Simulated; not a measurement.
Problem. Valence configurations of Rn II. All-electron calculation, Dirac Kohn-Sham, LDA (Slater exchange, Perdew-Wang correlation), spin-unpolarised, spherical densities, finite nucleus; open shells fill j = l - 1/2 first; Fermi nuclear charge, rms radius 5.6915 fm. Program: a radial shooting solver on a logarithmic mesh with Libxc functionals. Order these by energy: [Hg] 6p5; [Xe] 4f14 5d9 6s2 6p6; [Xe] 4f14 5d10 6s1 6p6; [Xe] 4f13 5d10 6s2 6p6.

Solution. From the lowest, in eV above it: [Hg] 6p5 0.000; [Xe] 4f14 5d10 6s1 6p6 15.942; [Xe] 4f14 5d9 6s2 6p6 40.376; [Xe] 4f13 5d10 6s2 6p6 217.72. NIST lists [Hg] 6p5 as the ground configuration; this level of theory agrees among the configurations tried. The energies are those of spherical spin-averaged densities, not of single terms.

Timing: 4 timed runs behind this took 0.34 to 0.41 s of wall time each, on one thread (processor not recorded).
